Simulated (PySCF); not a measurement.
Species: C2H10GeN2Si.
InChI=1S/C2H10GeN2Si/c1-4-2-3-5-6/h2,5H,3H2,1,6H3/b4-2-

Torsions of this conformer, `[CH3:1]/[N:2]=[CH:3]\[GeH2:4][NH:5][SiH3:6]`: N2–C3–Ge4–N5 -179°, C3–Ge4–N5–Si6 67°.

The closed-shell ground state was solved at several levels (PySCF, density fitting, gas phase). Isolated species at its PBE0-D3(BJ)/def2-SVP geometry (one conformer only). Relativistic effects, spin–orbit coupling among them, are left out although an element past zinc is present.

```tsv
level	basis functions	total energy (Eh)	HOMO (eV)	LUMO (eV)	gap (eV)	dipole (D)
PBE/pcSseg-1	183	-2557.2631	-5.32	-1.80	3.52	1.80
CAM-B3LYP/def2-SVPD	222	-2557.7639	-8.07	0.26	8.33	1.91
```

Question: What might PBE0/pcSseg-1 (183 basis functions) give for the same quantities?

Answer: Total energy -2557.3505 Eh, HOMO -6.67 eV, LUMO -0.78 eV, gap 5.89 eV, dipole 1.93 D.

Question: Over all these levels, which gives the widest orbital gap and which the narrowest?

Answer: CAM-B3LYP/def2-SVPD (range-separated hybrid) has the widest, 8.33 eV, and PBE/pcSseg-1 (GGA) the narrowest, 3.52 eV. Functional and basis both differ between the two, so the spread mixes both effects.

Question: How far do the dipole and the HOMO energy spread over the levels?

Answer: The dipole runs from 1.80 to 1.93 D (mean 1.88 D) and the HOMO from -8.07 to -5.32 eV.

Wall times with 16 atoms in the input: PBE0/pcSseg-1 NMR shielding, 75 s; PBE/pcSseg-1 NMR shielding, 1.8 min; TDDFT CAM-B3LYP/def2-SVPD, 9.2 min. They ran on one thread of Intel Xeon at 2.5 GHz. This isn't a like-for-like benchmark. The hosts were shared with other jobs.
